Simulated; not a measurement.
Values are calculated unless marked as measured or tabulated.
All-electron atom: Rh+ in [Kr] 4d8 (the NIST ground configuration). Level of theory: scalar-relativistic Kohn-Sham, PBEsol, spin-polarised, spherical densities, point nucleus; open shells are filled with parallel spins first (spin-orbit coupling, left out, can overturn this in heavy ions) (a radial shooting solver on a logarithmic mesh with Libxc functionals).

Local quantities along the radius. ELF = 1/(1 + alpha^2) is the electron localisation function; alpha = (tau - tau_W)/tau_unif compares the Pauli kinetic energy density with that of the uniform gas (summed over spins); 4 pi r^2 rho is in e/bohr; r v_xc is r times the local exchange-correlation potential of spin up (hartree bohr); -r V(r) is the screened charge that the Kohn-Sham potential of spin up presents (atomic units). tau is taken from the large components.

r (bohr),ELF,alpha,4 pi r^2 rho,r v_xc,-r V(r)
0.001463,1.000,0.02216,2.091,-0.08647,44.71
0.001676,1.000,0.02230,2.652,-0.09384,44.66
0.00192,0.999,0.02258,3.354,-0.1023,44.61
0.0022,0.999,0.02302,4.228,-0.1121,44.55
0.0025,0.999,0.02360,5.241,-0.1224,44.48
0.002864,0.999,0.02442,6.557,-0.1348,44.41
0.003281,0.999,0.02549,8.165,-0.1487,44.31
0.003759,0.999,0.02687,10.11,-0.1642,44.21
0.004307,0.999,0.02863,12.44,-0.1814,44.09
0.004934,0.999,0.03086,15.20,-0.2003,43.95
0.005653,0.999,0.03371,18.42,-0.2209,43.80
0.006477,0.999,0.03736,22.12,-0.2433,43.62
0.007421,0.998,0.04209,26.28,-0.2674,43.42
0.008502,0.998,0.04831,30.83,-0.2929,43.19
0.009662,0.997,0.05604,35.39,-0.3182,42.94
0.01107,0.996,0.06710,40.36,-0.3459,42.65
0.01268,0.993,0.08243,45.22,-0.3740,42.32
0.01453,0.989,0.1042,49.67,-0.4020,41.95
0.01665,0.982,0.1358,53.37,-0.4289,41.53
0.01907,0.968,0.1828,55.98,-0.4540,41.07
0.02185,0.939,0.2542,57.24,-0.4763,40.55
0.02503,0.883,0.3638,57.04,-0.4950,39.97
0.02868,0.781,0.5301,55.53,-0.5096,39.33
0.03286,0.628,0.7697,53.16,-0.5206,38.63
0.03765,0.465,1.073,50.70,-0.5294,37.85
0.04279,0.355,1.347,49.16,-0.5393,37.05
0.04902,0.311,1.489,49.27,-0.5585,36.13
0.05616,0.342,1.388,51.75,-0.5963,35.13
0.06434,0.441,1.125,56.53,-0.6541,34.07
0.07372,0.578,0.8550,62.67,-0.7213,32.92
0.08446,0.693,0.6650,68.41,-0.7857,31.69
0.09676,0.756,0.5687,71.67,-0.8385,30.36
0.1109,0.759,0.5630,70.91,-0.8734,28.96
0.127,0.694,0.6633,65.92,-0.8870,27.48
0.1455,0.548,0.9081,58.31,-0.8809,25.93
0.1654,0.386,1.261,51.38,-0.8670,24.41
0.1895,0.298,1.534,47.17,-0.8695,22.75
0.2171,0.340,1.393,47.66,-0.9278,21.08
0.2487,0.494,1.011,51.70,-1.022,19.40
0.2849,0.661,0.7157,55.81,-1.112,17.72
0.3264,0.755,0.5697,56.10,-1.175,16.06
0.374,0.773,0.5418,50.55,-1.189,14.46
0.4285,0.710,0.6384,40.26,-1.148,12.94
0.4909,0.521,0.9594,28.73,-1.060,11.50
0.5624,0.270,1.645,19.74,-0.9526,10.13
0.6444,0.182,2.122,15.21,-0.8974,8.846
0.7323,0.288,1.573,14.49,-0.9851,7.795
0.839,0.558,0.8906,15.33,-1.085,6.720
0.9613,0.726,0.6150,15.66,-1.161,5.704
1.101,0.756,0.5683,14.42,-1.196,4.783
1.262,0.712,0.6366,11.86,-1.183,3.987
1.446,0.614,0.7936,8.819,-1.131,3.333
1.656,0.479,1.044,6.048,-1.054,2.819
1.897,0.339,1.396,3.898,-0.9629,2.425
2.174,0.224,1.864,2.387,-0.8641,2.128
2.491,0.139,2.492,1.388,-0.7582,1.899
2.831,0.082,3.341,0.7858,-0.6502,1.723
3.243,0.042,4.778,0.3965,-0.5363,1.569
3.715,0.018,7.319,0.1808,-0.4490,1.462
4.257,0.007,12.21,0.07298,-0.3926,1.397
4.877,0.002,22.56,0.02542,-0.3335,1.335
5.587,0.000,47.00,0.007412,-0.2534,1.254

On this mesh the ELF has minima near r = 0.049, 0.19, 0.64 bohr, which separate the shells, and maxima near 0.11 (0.76), 0.37 (0.77), 1.1 (0.76).

Self-consistent cycle (total energy in hartree, residual of the potential): 1: -4778.880313, 5e+00; 2: -4780.968257, 2e+00; 3: -4781.446785, 5e-01; 4: -4781.449535, 4e-01; 5: -4781.476826, 5e-03; 6: -4781.476621, 5e-03; 7: -4781.476613, 7e-05; 8: -4781.476610, 2e-04; 9: -4781.476610, 4e-05; 10: -4781.476610, 2e-05; 11: -4781.476610, 6e-06; 12: -4781.476610, 2e-07; 13: -4781.476610, 1e-08; 14: -4781.476610, 1e-09.

Run time: the run behind this needed 0.21 s on one thread (processor not recorded).
